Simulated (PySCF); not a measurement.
Job file and geometry (Å, from GFN2-xTB) of an NMR shielding run on `B1([AsH2])C=CB(C)C=C1`, C₅H₉AsB₂, GIAO PBE0/pcSseg-1 NMR shielding, non-relativistic, gas phase (PySCF 2.14.0, density-fitted response routines); density fitting, a coarse starting grid and PySCF grid level 2 are the driver's defaults:

```
$ OMP_NUM_THREADS=1 python probes_run.py task.json out

{"job": {"kind": "nmr", "xc": "PBE0", "basis": "pcSseg-1"}, "charge": 0, "multiplicity": 1}
C     -2.766472     0.351896    -0.115149
B     -1.212834     0.073506    -0.092066
C     -0.567349    -0.775686     1.034924
C      0.712916    -1.196683     0.937018
B      1.605476    -0.511276    -0.105033
As     3.517970    -0.071856     0.339942
C      0.970542     0.099254    -1.360821
C     -0.308511     0.524591    -1.269321
H     -3.171567     0.458187    -1.119443
H     -3.351153    -0.401376     0.408668
H     -2.955398     1.298396     0.394855
H     -1.162866    -1.119610     1.877178
H      1.115965    -1.865848     1.697307
H      3.274397     0.308654     1.771693
H      3.450664     1.366719    -0.083198
H      1.559281     0.357446    -2.241453
H     -0.718057     1.115717    -2.085009
```

Problem. What does the program print?

Solution. 
```
coarse grid: 65840 points
cycle   1  E = -2480.5701067291  dE =  1.111e-01  |g| = 8.143e-01  |ddm| = 3.842e+00
cycle   2  E = -2480.5483654490  dE =  2.174e-02  |g| = 7.307e-01  |ddm| = 1.101e+00
cycle   3  E = -2480.6400391612  dE = -9.167e-02  |g| = 1.559e-01  |ddm| = 8.104e-01
cycle   4  E = -2480.6454027633  dE = -5.364e-03  |g| = 8.287e-02  |ddm| = 2.526e-01
cycle   5  E = -2480.6473124076  dE = -1.910e-03  |g| = 1.791e-02  |ddm| = 7.810e-02
cycle   6  E = -2480.6474116145  dE = -9.921e-05  |g| = 4.541e-03  |ddm| = 2.654e-02
cycle   7  E = -2480.6474173922  dE = -5.778e-06  |g| = 1.292e-03  |ddm| = 5.366e-03
final grid: 139880 points
cycle   8  E = -2480.6473892506  dE =  7.077e-08  |g| = 1.484e-03  |ddm| = 3.332e-03
cycle   9  E = -2480.6473884472  dE =  8.034e-07  |g| = 2.189e-03  |ddm| = 3.520e-03
cycle  10  E = -2480.6473897887  dE = -1.342e-06  |g| = 5.095e-04  |ddm| = 2.316e-03
cycle  11  E = -2480.6473898560  dE = -6.729e-08  |g| = 3.701e-05  |ddm| = 3.922e-04
cycle  12  E = -2480.6473898564  dE = -3.201e-10  |g| = 8.162e-06  |ddm| = 3.672e-05
converged SCF energy = -2480.6473898564

GIAO shielding tensors (ppm)
atom      isotropic    diamagn.    paramagn.     s11        s22        s33       span
  0 C      173.193     253.005     -79.813    153.925    177.662    187.990     34.065
  1 B       38.736     188.910    -150.174    -25.283     16.372    125.118    150.401
  2 C       28.614     257.863    -229.250    -75.828      5.979    155.689    231.517
  3 C       13.219     257.558    -244.340   -113.062     -7.861    160.579    273.641
  4 B       14.577     189.282    -174.706    -59.873    -15.289    118.892    178.764
  5 As    1795.031    2880.233   -1085.201   1645.076   1769.904   1970.113    325.037
  6 C       13.086     257.647    -244.561   -113.158     -8.057    160.472    273.630
  7 C       28.585     257.897    -229.312    -75.739      6.105    155.389    231.128
  8 H       30.673      30.121       0.552     27.069     29.386     35.564      8.495
  9 H       30.681      30.101       0.579     27.072     29.370     35.600      8.528
 10 H       31.122      29.519       1.603     27.415     28.858     37.092      9.676
 11 H       24.623      32.299      -7.675     20.497     24.460     28.914      8.417
 12 H       23.695      31.226      -7.531     17.814     23.929     29.342     11.528
 13 H       28.757      30.098      -1.341     21.959     24.303     40.010     18.051
 14 H       28.760      30.113      -1.353     21.929     24.378     39.974     18.045
 15 H       23.710      31.283      -7.572     17.797     23.920     29.413     11.616
 16 H       24.634      32.340      -7.706     20.492     24.466     28.942      8.450
```

Relativistic effects, spin–orbit coupling among them, are left out; they matter for As and for the light atoms bonded to it.

Size and cost of the density-fitted run: 205 basis functions, 78 s wall time on 1 thread of an Arm Neoverse N1, shared host; peak memory 1 GiB.
